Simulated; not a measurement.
The gradient vanishes at this geometry of TaH4.

```xyz
5

Ta     0.0000     0.0000     0.6634
H      1.5564     0.0000    -0.1658
H      0.0000     1.5564    -0.1658
H     -1.5564     0.0000    -0.1658
H      0.0000    -1.5564    -0.1658
```
Charge 0, spin multiplicity 2.

Problem. Minimum or saddle, according to PBE/def2-TZVP with def2 ECPs, unrestricted as run?

Solution. Saddle of order 2, 126i, 126i cm⁻¹. Harmonic wavenumbers (cm⁻¹): 126i, 126i, 711, 721, 832, 1804, 1829, 1829, 1878. The lowest imaginary mode moves mainly H2, H4, H3, H5. Stepping along it and relaxing lowers the energy by 15.6 kcal/mol: the bonds are kept, in a shape that is tetrahedral (that point against this one: sorted bond angles differing by up to 34°), and the point group is then D2d (minimum). At the final point <S²> = 0.76. Spin–orbit coupling is left out, which matters for heavy atoms. The multiplicity was held at 2; other spin states were not compared, and one may lie lower.
